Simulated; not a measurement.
Q: Species: Am. Configuration: [Rn] 5f7 7s2. All-electron calculation, Dirac Kohn-Sham, PBE, spin-unpolarised, spherical densities, finite nucleus; open shells fill j = l - 1/2 first; Fermi nuclear charge, rms radius 5.9048 fm. Program: a radial shooting solver on a logarithmic mesh with Libxc functionals. Some entries of the table are withheld. Estimate them.

orbital  occ.  eigenvalue (eV)  <r^2> (bohr^2)  <1/r> (bohr^-1)
1s1/2       2        -125076.4       0.0002391            129.8
2s1/2       2        -23647.65        0.003502            33.07
2p1/2       2        -22857.05             (1)            33.07
2p3/2       4        -18362.95             (2)            23.65
3s1/2       2        -6029.515         0.02267            11.99
3p1/2       2        -5662.697         0.02027            11.91
3p3/2       4        -4618.511         0.02635            9.417
3d3/2       4        -4033.207         0.01969            9.321
3d5/2       6        -3825.175         0.02130            8.834
4s1/2       2        -1563.299          0.1044            5.146
4p1/2       2        -1395.012          0.1036              (3)
4p3/2       4        -1118.383          0.1303              (4)
4d3/2       4        -849.5550             (5)            4.007
4d5/2       6        -799.2044             (6)            3.836
4f5/2       6        -445.3806          0.1282            3.581
4f7/2       8        -431.8986          0.1322            3.517
5s1/2       2        -350.0092          0.4399            2.306
5p1/2       2        -282.8598          0.4741              (7)
5p3/2       4        -214.9230          0.5972              (8)
5d3/2       4        -116.1715          0.7447            1.651
5d5/2       6        -106.0623          0.7974            1.585
6s1/2       2         -50.1566           2.167           0.9610
6p1/2       2         -30.7488           2.747           0.8471
6p3/2       4         -20.2349           3.784           0.7057
7s1/2       2          -3.8659             (9)           0.3056
5f5/2       6          -2.7741           2.364            1.018
5f7/2       1          -1.6389           2.697           0.9786

A: 
(1) 2p1/2 <r^2> (bohr^2): 0.002392
(2) 2p3/2 <r^2> (bohr^2): 0.003553
(3) 4p1/2 <1/r> (bohr^-1): 5.040
(4) 4p3/2 <1/r> (bohr^-1): 4.184
(5) 4d3/2 <r^2> (bohr^2): 0.1286
(6) 4d5/2 <r^2> (bohr^2): 0.1370
(7) 5p1/2 <1/r> (bohr^-1): 2.195
(8) 5p3/2 <1/r> (bohr^-1): 1.873
(9) 7s1/2 <r^2> (bohr^2): 19.06

Timing: the run behind this needed 0.2 s of wall time on one thread (processor not recorded).
